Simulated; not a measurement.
Input:

Input:
```yaml
crystal:
  periodic: [false, false, false]
  atoms:
    - {symbol: Ge, position_ang: [-0.35886685, -0.09731363, -0.31839064]}
    - {symbol: C, position_ang: [-0.87076108, -1.11875160, 1.28126638]}
    - {symbol: C, position_ang: [-0.26393696, 1.82161799, 0.13088542]}
    - {symbol: C, position_ang: [-1.69420801, -0.34970276, -1.74685329]}
    - {symbol: C, position_ang: [1.39668773, -0.72106253, -0.96560861]}
    - {symbol: H, position_ang: [-1.83625724, -0.78274439, 1.66180548]}
    - {symbol: H, position_ang: [-0.94208145, -2.18284799, 1.05250426]}
    - {symbol: H, position_ang: [-0.11665214, -0.97643315, 2.05545382]}
    - {symbol: H, position_ang: [0.12738410, 2.39922293, -0.70791393]}
    - {symbol: H, position_ang: [-1.25644660, 2.20312309, 0.37453299]}
    - {symbol: H, position_ang: [0.37961677, 1.97375016, 0.99742597]}
    - {symbol: H, position_ang: [-2.67634276, -0.00725077, -1.41814880]}
    - {symbol: H, position_ang: [-1.77084159, -1.40386178, -2.01659982]}
    - {symbol: H, position_ang: [-1.41490770, 0.21332124, -2.63852280]}
    - {symbol: H, position_ang: [1.30580389, -1.72258051, -1.38845288]}
    - {symbol: H, position_ang: [2.11539519, -0.76821780, -0.14718299]}
    - {symbol: H, position_ang: [1.78331987, -0.05867673, -1.74167038]}
    - {symbol: O, position_ang: [2.41362960, 0.53045437, 2.20827499]}
    - {symbol: H, position_ang: [2.51588642, 1.21683285, 2.87591768]}
    - {symbol: H, position_ang: [2.55413520, 0.97415710, 1.36501220]}
basis:
  gaussian:
    orbitals: def2-TZVPD
hamiltonian:
  xc: {name: B2PLYP}
magnetization: {spin_polarized: false}
correlation: {electrons: outside_noble_gas}
```

Predict the final energy.

-2312.56982 Eh (B2PLYP/def2-TZVPD). The basis has 368 functions.
